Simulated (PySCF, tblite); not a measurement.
C₅H₉B₂BrO.
Numbering: `[CH3:1][CH2:2][BH:3][O:4][BH:5][C:6]#[C:7][CH2:8][Br:9]` (hydrogens: H10, H11, H12 on C1; H13, H14 on C2; H15 on B3; H16 on B5; H17, H18 on C8)

Geometry (GFN2-xTB, Å), atoms numbered from 1 in this order:
```
atom  x, y, z in Å
C1    -2.254    1.071    0.422
C2    -2.570   -0.427    0.293
B3    -1.666   -1.074   -0.863
O4    -0.481   -1.526   -0.578
B5     0.723   -1.868   -0.224
C6     1.835   -0.816   -0.204
C7     2.712    0.012   -0.176
C8     3.716    1.036   -0.124
Br9    2.919    2.788    0.354
H10   -2.469    1.586   -0.512
H11   -1.203    1.222    0.660
H12   -2.852    1.524    1.210
H13   -3.635   -0.540    0.086
H14   -2.374   -0.900    1.257
H15   -2.034   -1.116   -1.984
H16    0.968   -2.981    0.083
H17    4.466    0.833    0.642
H18    4.189    1.182   -1.095
```

Jobs on this species (18 atoms, 92 electrons) with PySCF (density fitting) and tblite. Hardware of each: Arm Neoverse N1, one thread, shared host. Times come from a shared host and carry two figures at best.

| level and settings | work | basis functions | SCF cycles | wall time |
| --- | --- | --- | --- | --- |
| GFN2-xTB | Hessian by finite differences | – | – | – |
| PBE0/pcSseg-1 | shieldings, charges and field gradients | 222 | 13 | 77 s |
| GFN2-xTB | L-BFGS relaxation | – | – | – |

Fill in the missing figures.
